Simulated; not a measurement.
This geometry of CH₄BCl₃O (10 atoms, charge 0, multiplicity 1) is a first-order saddle point.

Method: RKS B3LYP/def2-SVP.

```xyz
10
Properties=species:S:1:pos:R:3
B -0.001 -0.285 -0.093
Cl 0.080 0.003 2.205
Cl 1.386 0.582 -0.768
Cl -1.638 0.111 -0.657
O 0.259 -1.693 0.262
C -0.614 -2.777 -0.107
H -0.150 -3.700 0.265
H -1.613 -2.642 0.332
H -0.692 -2.816 -1.201
H 0.281 -1.333 1.424
```

Which two structures does it join? (They come from a converged band through this point; their orientation in space is the band's.)

Bonds broken: B1–Cl2, O5–H10. Bonds formed: Cl2–H10. CH4BCl3O becomes CH3BCl2O + ClH.

First end point:

```xyz
10
Properties=species:S:1:pos:R:3
B -0.069 -0.134 0.237
Cl 0.449 0.693 1.787
Cl 1.072 0.034 -1.166
Cl -1.830 0.148 -0.190
O 0.041 -1.702 0.677
C -0.456 -2.771 -0.166
H -0.136 -3.722 0.277
H -1.548 -2.703 -0.257
H 0.019 -2.624 -1.142
H -0.245 -1.770 1.605
```

Last end point:

```xyz
10
Properties=species:S:1:pos:R:3
B -0.114 -0.397 -0.946
Cl 0.534 -1.180 3.273
Cl 0.602 1.196 -0.716
Cl -0.740 -0.872 -2.531
O -0.166 -1.223 0.112
C -0.706 -2.547 0.106
H -0.096 -3.207 -0.529
H -0.681 -2.904 1.144
H -1.741 -2.543 -0.267
H 0.406 -0.875 2.016
```

How far does it lie above each of them?

73.6 kJ/mol above the first and 109.2 kJ/mol above the second. This is the barrier of this one path; another mechanism may lie lower. The orbitals stay closed-shell, which can raise the energy where a bond breaks towards radicals; this wasn't checked here.

Time of the run: 5.7 min on 4 threads of Arm Neoverse V2 (shared host), peak memory 0.3 GiB.
